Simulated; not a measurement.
Reaction (redistribution): `BBC` + `C[SiH2][SiH](C)Cl` → `B[SiH2][SiH](C)Cl` + `CBC`

Gas-phase electronic energies from the program, PBE0-D4/def2-TZVP geometries. CCSD(T)/CBS is the MP2 limit (def2-TZVPP, def2-QZVPP) plus CCSD(T) − MP2 in def2-TZVPP, frozen cores. Functionals use def2-TZVPP. B3LYP here is the variant with VWN-RPA as its local correlation; programs differ in this. Each species was taken in one conformer, which may not be the lowest. Close contacts that the SMILES don't draw, and that count in the energies: Cl···B 2.25 Å in `B[SiH2][SiH](C)Cl`.

```csv
level,ΔE (kcal/mol),difference from CCSD(T)/CBS
PBE-D4,-2.6,-3.3
r2SCAN-D4,0.0,-0.7
PBE0-D4,-1.3,-2.0
B3LYP-D4,2.1,1.4
ωB97X-V,1.5,0.8
ωB97M-V,0.0,-0.7
B2PLYP,2.1,1.4
PBE,-1.8,-2.5
r2SCAN,0.1,-0.6
PBE0,-0.8,-1.5
B3LYP,3.4,2.7
HF/def2-TZVPP,10.6,9.9
MP2/def2-TZVPP,-0.6,-1.3
SCS-MP2/def2-TZVPP,1.6,0.9
CCSD/def2-TZVPP,2.1,1.4
CCSD(T)/def2-TZVPP,0.3,-0.4
HF/def2-QZVPP,10.8,10.1
MP2/def2-QZVPP,-0.3,-1.0
SCS-MP2/def2-QZVPP,1.9,1.2
HF/CBS(def2),10.9,10.2
MP2/CBS(def2),-0.3,-1.0
CCSD/CBS(def2),2.5,1.8
CCSD(T)/CBS,0.7,0
```

Largest T1 diagnostic among the species: 0.012.

In def2-TZVPP, CCSD(T) changes the Hartree–Fock value by −10.3 kcal/mol (the triples alone add −1.9 kcal/mol) and MP2 changes it by −11.3 kcal/mol. From PBE to PBE0 (25 % exact exchange), in def2-TZVPP and without D4, ΔE moves by +1.1 kcal/mol. The D4 term adds −1.2 kcal/mol with B3LYP and −0.6 kcal/mol with PBE0; it sums over pairs of atoms, weighted by their polarisabilities, and B3LYP, whose exchange is more repulsive, gets the larger term.

CCSD(T)/CBS has its own doubt, a few kJ/mol and more with outer-core shells, so smaller differences from it don't rank the levels.

Wall-clock times of runs on species here (9 to 14 atoms): PBE-D4/def2-TZVPP single point (4 runs), 1.8 to 3.8 s each on 2 to 4 threads, plus one NVIDIA H100 GPU for one of the runs; PBE0-D4/def2-TZVP vibrational analysis (2 runs), 63 to 88 s each on 2 threads. They ran on various AMD EPYC and Arm Neoverse processors (where recorded). Some hosts and some GPUs were shared with other jobs. The program was a development build.
